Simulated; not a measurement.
H, 1 electrons, occupied as 1s1. Calculated with a radial shooting solver on a logarithmic mesh with Libxc functionals: scalar-relativistic Kohn-Sham, LDA (Slater exchange, Perdew-Wang correlation), spin-polarised, spherical densities, finite nucleus; open shells are filled with parallel spins first; Gaussian nuclear charge, rms radius 0.8783 fm.

Normalised radial functions P(r) = r R(r), r in bohr:

| r | 1s up |
|---|---|
| 0.06808 | 0.1239 |
| 0.07925 | 0.1427 |
| 0.093 | 0.1651 |
| 0.1083 | 0.1893 |
| 0.126 | 0.2165 |
| 0.1467 | 0.2468 |
| 0.1708 | 0.2804 |
| 0.1989 | 0.3173 |
| 0.2315 | 0.3575 |
| 0.2717 | 0.4028 |
| 0.3163 | 0.4482 |
| 0.3682 | 0.4951 |
| 0.4286 | 0.5423 |
| 0.499 | 0.5881 |
| 0.5809 | 0.6305 |
| 0.6763 | 0.6671 |
| 0.7936 | 0.6964 |
| 0.9239 | 0.7125 |
| 1.076 | 0.7143 |
| 1.252 | 0.6998 |
| 1.458 | 0.6675 |
| 1.697 | 0.6175 |
| 1.976 | 0.5515 |
| 2.318 | 0.4686 |
| 2.699 | 0.3825 |
| 3.142 | 0.2957 |
| 3.658 | 0.2147 |
| 4.258 | 0.1451 |
| 4.957 | 0.0904 |
| 5.771 | 0.0513 |

1s up: eigenvalue -7.320 eV, 0 radial nodes, <r> = 1.58 bohr, 90 % of the charge inside 2.84 bohr.

The calculation behind this took 0.04 s (wall time) on one thread (processor not recorded).
